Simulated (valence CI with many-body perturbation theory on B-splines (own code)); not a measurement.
## E1 transitions of Bh IV

Level of theory: configuration interaction combined with many-body perturbation theory (CI+MBPT): four valence electrons over a frozen Dirac-Fock core [Rn] 5f14, a basis of 7 s, 7 p, 8 d, 6 f, 4 g, 1 h functions for each j, with the one-electron correlation potential Σ1 (screened to all orders), the two-electron term Σ2, the three-electron term Σ3, Breit, model QED; selected single and double excitations, second order for the rest (own B-spline code, finite nucleus).

No measured levels were compared; by estimate terms of the open shell hold to 2 to 4 % of their energy, and close levels can change places; different configurations can be misplaced against each other by 1,000 to 8,000 cm⁻¹. Among the levels kept, up to 340 cm⁻¹ of a level comes from second order outside the variational space, and about a tenth of that is noise between levels of different J, which matters for small intervals.

Lines 251 to 300 of 561 in falling wavelength, among levels below 142537 cm⁻¹, chosen from the strongest by gf and those to the six lowest levels. Wavelengths and rates use the calculated energies, so an error of 2000 cm⁻¹ moves a line at 1143 Å by 2.3 % and its rate by three times that or more. Electric multipoles are in the length gauge, E1 and E2 with the static RPA response of the core. Weak lines are less certain than strong ones. Lines between different terms over intervals too small for the method are left out, as are lines whose strength nearly cancels. Where a level lies close to another of its J and parity, the split of strength between their lines is uncertain. The highest levels of a list are the least certain.

Levels are named by their leading jj configuration (3d3/2^4 stands for four electrons in 3d with j = 3/2), which in mixed levels can hold well under half, so a name can repeat and another be missing. Letters in brackets count levels of one name in rising energy.

```csv
λ vac (Å),Upper,Lower,A (s⁻¹),S (a.u.)
1143,(6d3/2^2 7s 7p1/2) J=1 [a],(6d3/2^4) J=0,2.11e+08,4.66e-01
1143,(6d3/2 6d5/2^2 7p3/2) J=3 [b],(6d3/2 6d5/2^3) J=2 [a],1.27e+08,6.57e-01
1142,(6d3/2 6d5/2 7s 7p1/2) J=3 [c],(6d3/2^3 6d5/2) J=4,3.73e+08,1.92e+00
1142,(6d3/2 6d5/2 7s 7p1/2) J=2 [d],(6d3/2^2 6d5/2^2) J=3 [a],2.73e+08,1.00e+00
1141,(6d3/2 6d5/2 7s 7p1/2) J=3 [c],(6d3/2^3 6d5/2) J=3,7.93e+07,4.07e-01
1138,(6d3/2 6d5/2^2 7p1/2) J=3 [c],(6d3/2^2 7s^2) J=2,2.40e+08,1.22e+00
1134,(6d3/2^3 7p3/2) J=2,(6d3/2^3 6d5/2) J=3,5.32e+08,1.91e+00
1129,(6d3/2^2 6d5/2 7p3/2) J=1 [c],(6d3/2^2 6d5/2^2) J=0 [b],3.45e+08,7.36e-01
1129,(6d3/2^3 7p3/2) J=3,(6d3/2^2 6d5/2 7s) J=3 [a],3.56e+08,1.77e+00
1128,(6d3/2 6d5/2 7s 7p1/2) J=2 [a],(6d3/2^3 7s) J=1,3.87e+07,1.37e-01
1127,(6d3/2^2 6d5/2 7p3/2) J=3 [e],(6d3/2^2 6d5/2 7s) J=3 [b],4.40e+08,2.18e+00
1127,(6d3/2 6d5/2 7s 7p3/2) J=4 [b],(6d3/2 6d5/2^3) J=5,1.28e+08,8.13e-01
1127,(6d3/2^2 6d5/2 7p3/2) J=4 [b],(6d3/2^2 6d5/2^2) J=4 [a],1.69e+08,1.07e+00
1127,(6d3/2^2 6d5/2 7p3/2) J=5 [b],(6d3/2^2 6d5/2^2) J=5,2.25e+08,1.74e+00
1126,(6d3/2^2 7s 7p3/2) J=4,(6d3/2^2 6d5/2^2) J=5,2.54e+08,1.61e+00
1124,(6d3/2^3 7p3/2) J=1 [a],(6d3/2^3 6d5/2) J=2,2.29e+08,4.81e-01
1123,(6d3/2 6d5/2^2 7p3/2) J=3 [b],(6d3/2 6d5/2^2 7s) J=3 [b],2.86e+08,1.40e+00
1117,(6d3/2 6d5/2^2 7p3/2) J=4 [b],(6d3/2 6d5/2^2 7s) J=4 [b],1.05e+08,6.52e-01
1117,(6d5/2^3 7p1/2) J=4,(6d3/2 6d5/2^2 7s) J=4 [a],2.25e+08,1.40e+00
1117,(6d3/2 6d5/2^2 7p3/2) J=2 [b],(6d3/2 6d5/2^2 7s) J=3 [b],2.81e+08,9.66e-01
1115,(6d3/2 6d5/2^2 7p3/2) J=3 [f],(6d3/2 6d5/2^2 7s) J=4 [c],1.32e+08,6.32e-01
1114,(6d3/2 6d5/2^2 7p1/2) J=1 [a],(6d3/2^3 7s) J=2,8.34e+07,1.70e-01
1111,(6d3/2^3 7p3/2) J=3,(6d3/2^3 6d5/2) J=4,6.57e+08,3.12e+00
1111,(6d3/2^3 7p3/2) J=3,(6d3/2^3 6d5/2) J=3,1.60e+08,7.58e-01
1110,(6d3/2^2 6d5/2 7p3/2) J=4 [e],(6d3/2 6d5/2^2 7s) J=4 [b],2.50e+08,1.52e+00
1110,(6d3/2 6d5/2^2 7p3/2) J=3 [a],(6d3/2^2 6d5/2^2) J=3 [c],2.25e+08,1.06e+00
1110,(6d3/2^2 6d5/2 7p3/2) J=2 [e],(6d3/2^2 6d5/2^2) J=3 [b],1.21e+09,4.07e+00
1110,(6d3/2 6d5/2^2 7p3/2) J=5 [b],(6d3/2 6d5/2^2 7s) J=6,4.76e+08,3.54e+00
1110,(6d3/2^2 7s 7p3/2) J=1 [c],(6d3/2^2 6d5/2^2) J=1,3.66e+08,7.40e-01
1109,(6d3/2^2 6d5/2 7p3/2) J=3 [a],(6d3/2^2 6d5/2^2) J=4 [a],4.89e+08,2.30e+00
1108,(6d3/2 6d5/2^2 7p1/2) J=2 [c],(6d3/2^2 6d5/2 7s) J=3 [a],1.93e+08,6.50e-01
1107,(6d3/2 6d5/2^2 7p1/2) J=3 [c],(6d3/2^2 6d5/2 7s) J=4 [a],1.92e+08,9.03e-01
1106,(6d3/2^2 6d5/2 7p3/2) J=4 [e],(6d3/2 6d5/2^2 7s) J=3 [c],1.18e+08,7.08e-01
1106,(6d3/2^3 7p3/2) J=1 [b],(6d3/2^3 6d5/2) J=2,4.22e+08,8.45e-01
1105,(6d3/2^2 6d5/2 7p3/2) J=5 [c],(6d3/2^2 6d5/2^2) J=6,1.23e+09,9.04e+00
1105,(6d3/2 6d5/2^2 7p3/2) J=1 [c],(6d3/2^2 6d5/2^2) J=2 [c],3.50e+08,7.00e-01
1105,(6d3/2^2 6d5/2 7p3/2) J=5 [d],(6d3/2 6d5/2^2 7s) J=4 [a],1.92e+08,1.41e+00
1105,(6d3/2^2 6d5/2 7p3/2) J=0,(6d3/2^2 6d5/2 7s) J=1 [b],9.86e+08,6.56e-01
1104,(6d3/2 6d5/2^2 7p3/2) J=4 [c],(6d3/2 6d5/2^3) J=5,1.28e+08,7.66e-01
1104,(6d3/2^2 6d5/2 7p3/2) J=2 [d],(6d3/2^2 6d5/2^2) J=2 [b],4.38e+08,1.45e+00
1102,(6d3/2^2 7s 7p3/2) J=3,(6d3/2^2 6d5/2^2) J=4 [a],1.93e+08,8.93e-01
1101,(6d3/2^2 7s 7p3/2) J=2 [b],(6d3/2^2 6d5/2^2) J=3 [c],3.35e+08,1.10e+00
1101,(6d3/2 6d5/2 7s 7p1/2) J=4 [b],(6d3/2^2 6d5/2 7s) J=3 [a],2.90e+08,1.72e+00
1099,(6d3/2 6d5/2 7s 7p1/2) J=2 [c],(6d3/2^2 6d5/2 7s) J=3 [a],1.96e+08,6.42e-01
1099,(6d3/2^2 6d5/2 7p3/2) J=4 [c],(6d3/2^2 6d5/2^2) J=5,1.14e+09,6.74e+00
1098,(6d3/2^2 6d5/2 7p3/2) J=1 [a],(6d3/2^2 6d5/2^2) J=2 [a],5.79e+08,1.14e+00
1098,(6d3/2 6d5/2^2 7p3/2) J=5 [a],(6d3/2 6d5/2^3) J=4 [a],3.01e+08,2.17e+00
1098,(6d3/2^2 6d5/2 7p1/2) J=3 [c],(6d3/2^3 7s) J=2,2.17e+08,9.94e-01
1098,(6d3/2^3 7p3/2) J=2,(6d3/2^3 6d5/2) J=2,6.28e+08,2.05e+00
1097,(6d3/2^2 6d5/2 7p3/2) J=3 [a],(6d3/2^2 6d5/2^2) J=3 [a],5.14e+08,2.34e+00
```

Timing: the calculation behind this needed 5.8 min on one thread of Intel Xeon Platinum 8488C (Sapphire Rapids). The host was shared, so the time is rough.
